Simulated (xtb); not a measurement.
C3H7Si, charge +1, singlet, geometry from GFN2-xTB (a state made from the parent by changing its charge); GFN0-xTB run with xtb.

xtb was given this input:
```
$ xtb mol.xyz --gfn 0 --chrg 1 --acc 30 --json

# file mol.xyz
11

C      0.11008184    -1.24403197     0.51600597
C      1.21992691    -0.18829585     0.21906911
Si    -0.09074557     1.02551324    -0.42536765
C     -1.16186206    -0.46789349     0.05310847
H      0.06694008    -1.50207124     1.56988077
H      0.25692331    -2.15790036    -0.05177896
H      1.96256275    -0.52504064    -0.50385796
H      1.77426284     0.12497760     1.10343330
H     -0.20921425     2.36432469    -0.98068673
H     -1.88910843    -0.30506467     0.84817331
H     -1.70080852    -0.95508292    -0.75911796
```

The log (banner, timings and long lists left out):

```
   ID    Z sym.   atoms
    1    6 C      1, 2, 4
    2   14 Si     3
    3    1 H      5-11

           -------------------------------------------------
          |                Calculation Setup                |
           -------------------------------------------------

molecular fragmentation (1/2 indicates fragments):
11111211211
# atoms in fragment 1/2:     9     2
 fragment masses (1/2) :       69.16        2.02
CMA distance (Bohr)    :   0.979
constraining FC (au)   :  0.0500

           -------------------------------------------------
          |                 G F N 0 - x T B                 |
           -------------------------------------------------

          ...................................................
          :                      SETUP                      :
          :.................................................:
          :  # basis functions                  36          :
          :  # atomic orbitals                  35          :
          :  # shells                           23          :
          :  # electrons                        22          :
          :  electronic temp.          300.0000000     K    :
          :  accuracy                   30.0000000          :
          :  -> integral cutoff          0.2000000E+02      :
          :  -> integral neglect         0.3000000E-06      :
          ...................................................

         :::::::::::::::::::::::::::::::::::::::::::::::::::::
         ::                     SUMMARY                     ::
         :::::::::::::::::::::::::::::::::::::::::::::::::::::
         :: total energy             -10.283790359200 Eh    ::
         :: gradient norm              0.022674774242 Eh/a0 ::
         :: HOMO-LUMO gap              3.217301800846 eV    ::
         ::.................................................::
         :: H0 energy                -11.750778786950 Eh    ::
         :: repulsion energy           0.172092256530 Eh    ::
         :: electrostat energy         1.297073149418 Eh    ::
         :: -> Gsolv                   0.000000000000 Eh    ::
         ::    -> Gsasa                0.000000000000 Eh    ::
         ::    -> Gshift               0.000000000000 Eh    ::
         :: dispersion energy         -0.002176978198 Eh    ::
         :: short-range corr.          0.000000000000 Eh    ::
         :: add. restraining           0.000000000000 Eh    ::
         :: total charge               1.000000000000 e     ::
         :::::::::::::::::::::::::::::::::::::::::::::::::::::

           -------------------------------------------------
          |                Property Printout                |
           -------------------------------------------------

    * Orbital Energies and Occupations

         #    Occupation            Energy/Eh            Energy/eV
      -------------------------------------------------------------
         1        2.0000           -0.6315188             -17.1845
         2        2.0000           -0.6093379             -16.5809
         3        2.0000           -0.5999309             -16.3250
         4        2.0000           -0.5684556             -15.4685
         5        2.0000           -0.5608809             -15.2623
         6        2.0000           -0.5285552             -14.3827
         7        2.0000           -0.5245550             -14.2739
         8        2.0000           -0.4908970             -13.3580
         9        2.0000           -0.4907231             -13.3533
        10        2.0000           -0.4474381             -12.1754
        11        2.0000           -0.4230968             -11.5131 (HOMO)
        12                         -0.3048632              -8.2957 (LUMO)
        13                         -0.2379152              -6.4740
        14                         -0.2331239              -6.3436
        15                         -0.1605735              -4.3694
        16                         -0.1411124              -3.8399
        17                         -0.1269390              -3.4542
        18                         -0.1262187              -3.4346
        19                         -0.1241367              -3.3779
        20                         -0.1110816              -3.0227
        21                         -0.0580811              -1.5805
        22                         -0.0528384              -1.4378
       ...                                ...                  ...
        35                          1.4852264              40.4151
      -------------------------------------------------------------
                  HL-Gap            0.1182337 Eh            3.2173 eV
             Fermi-level            0.0000000 Eh            0.0000 eV

     #   Z          covCN         q      C6AA      α(0)
     1   6 C        4.115    -0.002    23.006     6.898
     2   6 C        3.711    -0.426    33.612     8.382
     3  14 Si       2.993     0.580   190.268    29.343
     4   6 C        3.711    -0.426    33.612     8.382
     5   1 H        0.925     0.160     1.325     1.800
     6   1 H        0.925     0.160     1.325     1.800
     7   1 H        0.925     0.234     0.942     1.518
     8   1 H        0.925     0.234     0.942     1.518
     9   1 H        0.921     0.018     2.768     2.602
    10   1 H        0.925     0.234     0.942     1.518
    11   1 H        0.925     0.234     0.942     1.518

 Mol. C6AA /au·bohr⁶  :       1412.107838
 Mol. C8AA /au·bohr⁸  :      52450.762383
 Mol. α(0) /au        :         65.277876

Wiberg/Mayer (AO) data.
largest (>0.10) Wiberg bond orders for each atom

 ---------------------------------------------------------------------------
     #   Z sym  total        # sym  WBO       # sym  WBO       # sym  WBO
 ---------------------------------------------------------------------------
     1   6 C    3.990 --     4 C    1.004     2 C    1.004     5 H    0.982
                             6 H    0.982
     2   6 C    3.937 --     1 C    1.004     7 H    0.960     8 H    0.960
                             3 Si   0.951
     3  14 Si   2.933 --     4 C    0.951     2 C    0.951     9 H    0.900
     4   6 C    3.937 --     1 C    1.004    11 H    0.960    10 H    0.960
                             3 Si   0.951
     5   1 H    0.987 --     1 C    0.982
     6   1 H    0.987 --     1 C    0.982
     7   1 H    0.989 --     2 C    0.960
     8   1 H    0.989 --     2 C    0.960
     9   1 H    0.969 --     3 Si   0.900
    10   1 H    0.989 --     4 C    0.960
    11   1 H    0.989 --     4 C    0.960
 ---------------------------------------------------------------------------

Topologies differ in total number of bonds
Writing topology from bond orders to xtbtopo.mol

 dipole moment from electron density (au)
     X       Y       Z
  -0.1952   2.2057  -0.9149  total (Debye):    6.090

           -------------------------------------------------
          | TOTAL ENERGY              -10.283790359200 Eh   |
          | GRADIENT NORM               0.022674774242 Eh/α |
          | HOMO-LUMO GAP               3.217301800846 eV   |
           -------------------------------------------------

normal termination of xtb
```
